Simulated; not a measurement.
Born–Oppenheimer molecular dynamics of CH4Cl2Sn (8 atoms, charge 0, multiplicity 1). It starts at the highest image of a converged band. Of that band: Neighbouring images differ by up to 1.9 eV, so the band resolves the path poorly. A vibrational analysis at the climbing image gives one clearly imaginary mode, 1143i cm⁻¹: a first-order saddle point.

Theory: RKS B3LYP-D4/def2-SVP.

* ensemble: NVE (velocity Verlet)
* time step: 0.5 fs
* steps asked: 200
* starting velocities drawn for: 300 K
* seed: 6862

First frame:

```xyz
8
Properties=species:S:1:pos:R:3
Sn -0.316 -0.020 0.598
H 0.748 0.035 1.919
C 2.124 0.010 0.439
H 2.401 -1.041 0.284
H 2.191 0.611 -0.481
H 2.703 0.479 1.245
Cl -0.582 1.875 -0.800
Cl -0.464 -1.949 -0.768
```

(1) What does the run give?

(2) What happens to the structure?

(3) How do temperature and energy run in time?

## Answers

(1) All steps were run.

- steps done: 200
- time covered: 100 fs
- mean temperature over the second half: 1898 K
- spread of the potential energy over the second half: 78.8 meV per atom
- mean potential energy of the second half above the start: -154.9 meV per atom

The conserved energy stayed within 0.29 meV per atom of its start (net change -0.14 meV per atom), so the integration is sound. The kinetic energy rose, since the run started high on the potential surface and went downhill. A run of 0.1 ps of so small a system gives no equilibrium averages. The orbitals stay closed-shell, which can raise the energy where a bond breaks towards radicals; this wasn't checked here.

(2) Between its relaxed ends the band would form H2–C3 and break Sn1–H2, Sn1–C3. These pairs go: H2–C3 2.02 → 3.59 Å, Sn1–H2 1.70 → 1.98 Å, Sn1–C3 2.45 → 2.13 Å. In the last frame they stand as before the step (other bonds may differ from the relaxed reactants and products). It ends as one piece, CH4Cl2Sn. Pairs count as bonded within 1.25 times the sum of covalent radii (0.12 Å more for H–H). This is one draw of velocities; another would differ in detail.

(3) 
```
time (fs)  T (K)  potential energy less start (eV)  conserved less start (meV/atom)
        0    300                             0.000                             0.00
        8    213                             0.069                             0.18
       16   1715                            -1.098                            -0.06
       24   2374                            -1.608                             0.07
       32   2317                            -1.565                            -0.07
       40   1029                            -0.564                             0.18
       48    643                            -0.265                             0.11
       56   2680                            -1.846                             0.01
       64   2571                            -1.761                             0.02
       72   1548                            -0.968                            -0.01
       80    355                            -0.041                             0.23
       88   1732                            -1.111                            -0.05
       96   2599                            -1.783                             0.01
```

Time of the run: 9.4 min on 2 threads of Arm Neoverse V2, with other jobs on the host, peak memory 0.22 GiB.
